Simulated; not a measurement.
A search over several starts for the lowest SCF solution of Cr tetrapyrazinoporphyrazine (C₂₄H₈CrN₁₆) at the given spin, in a small basis.

```yaml
crystal:
  periodic: [false, false, false]
  atoms:
    - {symbol: C, position_ang: [0.695308, 6.407959, 0.016575]}
    - {symbol: C, position_ang: [-0.720310, 6.405481, 0.020214]}
    - {symbol: N, position_ang: [-1.449449, 5.288936, 0.018908]}
    - {symbol: C, position_ang: [-0.714171, 4.176784, 0.015478]}
    - {symbol: C, position_ang: [0.697009, 4.179247, 0.013998]}
    - {symbol: N, position_ang: [1.428339, 5.293977, 0.013562]}
    - {symbol: C, position_ang: [1.123931, 2.781897, 0.008818]}
    - {symbol: N, position_ang: [2.385480, 2.395798, 0.004124]}
    - {symbol: C, position_ang: [2.775804, 1.135592, -0.000759]}
    - {symbol: N, position_ang: [1.984042, 0.004167, 0.002189]}
    - {symbol: C, position_ang: [2.779553, -1.124436, -0.002493]}
    - {symbol: N, position_ang: [2.393513, -2.386045, -0.000298]}
    - {symbol: C, position_ang: [1.133340, -2.776351, 0.003577]}
    - {symbol: N, position_ang: [0.001761, -1.984787, 0.002393]}
    - {symbol: C, position_ang: [-1.126896, -2.780428, 0.003597]}
    - {symbol: N, position_ang: [-2.388418, -2.394345, 0.000169]}
    - {symbol: C, position_ang: [-2.778707, -1.134085, -0.001800]}
    - {symbol: N, position_ang: [-1.986986, -0.002731, 0.002178]}
    - {symbol: C, position_ang: [-2.782485, 1.126064, 0.000828]}
    - {symbol: N, position_ang: [-2.396391, 2.387552, 0.006387]}
    - {symbol: C, position_ang: [-1.136165, 2.777932, 0.010357]}
    - {symbol: N, position_ang: [-0.004732, 1.986306, 0.007648]}
    - {symbol: C, position_ang: [-4.179870, 0.699229, -0.006333]}
    - {symbol: N, position_ang: [-5.294411, 1.430784, -0.013061]}
    - {symbol: C, position_ang: [-6.408479, 0.697889, -0.019091]}
    - {symbol: C, position_ang: [-6.406190, -0.717731, -0.018216]}
    - {symbol: N, position_ang: [-5.289780, -1.447045, -0.013461]}
    - {symbol: C, position_ang: [-4.177528, -0.711966, -0.007689]}
    - {symbol: C, position_ang: [-0.699930, -4.177878, 0.008551]}
    - {symbol: N, position_ang: [-1.430948, -5.292667, 0.014323]}
    - {symbol: C, position_ang: [-0.697637, -6.406603, 0.020617]}
    - {symbol: C, position_ang: [0.717842, -6.403880, 0.020877]}
    - {symbol: N, position_ang: [1.446766, -5.287093, 0.014844]}
    - {symbol: C, position_ang: [0.711364, -4.175209, 0.008735]}
    - {symbol: C, position_ang: [4.176897, -0.697722, -0.010741]}
    - {symbol: N, position_ang: [5.291259, -1.429574, -0.015954]}
    - {symbol: C, position_ang: [6.405318, -0.696643, -0.023246]}
    - {symbol: C, position_ang: [6.403076, 0.719004, -0.026549]}
    - {symbol: N, position_ang: [5.286894, 1.448669, -0.018729]}
    - {symbol: C, position_ang: [4.174650, 0.713501, -0.010102]}
    - {symbol: H, position_ang: [1.236086, 7.362291, 0.016101]}
    - {symbol: H, position_ang: [-1.264504, 7.357850, 0.023278]}
    - {symbol: H, position_ang: [-7.362805, 1.238577, -0.025369]}
    - {symbol: H, position_ang: [-7.358808, -1.261534, -0.022630]}
    - {symbol: H, position_ang: [-1.238296, -7.360911, 0.026206]}
    - {symbol: H, position_ang: [1.261983, -7.356248, 0.026840]}
    - {symbol: H, position_ang: [7.359905, -1.236975, -0.027398]}
    - {symbol: H, position_ang: [7.355994, 1.262213, -0.035285]}
    - {symbol: Cr, position_ang: [-0.001521, 0.000691, 0.004536]}
basis:
  gaussian: {orbitals: def2-SVP, fitting: {mean_field: def2-universal-jkfit}, initial_orbitals: start.molden}
magnetization: {spin_polarized: true, initial_magnetization: 4}
hamiltonian: {xc: pbe0, dispersion: d4}
output: {orbitals: {seedname: orbitals}}
```

The file start.molden holds the orbitals of an earlier run on this structure, at another level or in another basis.

```sh
$ dft run in.yaml --threads 2 --pin off --events-out ev --progress --plain --max-ram 31744MiB --backend cuda --devices 0, --max-vram 18GiB
```

Shortened log:

```
Functional definition: PBE0
3440 factors; integrals over basis functions are off by at most 2.0e-1 eV
mean field evaluation 1: about -77180.9186 eV, gradient 5.9e0 eV
mean field evaluation 2: about -77181.2028 eV, gradient 3.2e-1 eV
mean field evaluation 4: about -77181.2102 eV, gradient 1.6e-2 eV
mean field evaluation 8: about -77181.2102 eV, gradient 2.2e-5 eV
mean field evaluation 16: about -77181.2054 eV, gradient 4.1e-1 eV
mean field evaluation 32: about -77180.5364 eV, gradient 3.1e0 eV
mean field -77181.21024763 eV, -2836.3571612973 hartree, gradient 2.2e-5 eV, S^2 6.031135; 3 other end points of the search recorded, 0 dependent functions left out
reference -77181.21032331 eV, -2836.3571640784 hartree; 146, 142 occupied and 485, 489 virtual orbitals, 3440 factors
Total energy: -77183.63753571 eV, -2836.4463624888 hartree
```

Hardware: 2 threads of AMD EPYC 7R13 on a shared host and a share (18 GiB) of an NVIDIA H100 80GB HBM3. Wall time 32 s.

Single mean-field runs in def2-SVP are fitted with def2-universal-jkfit.
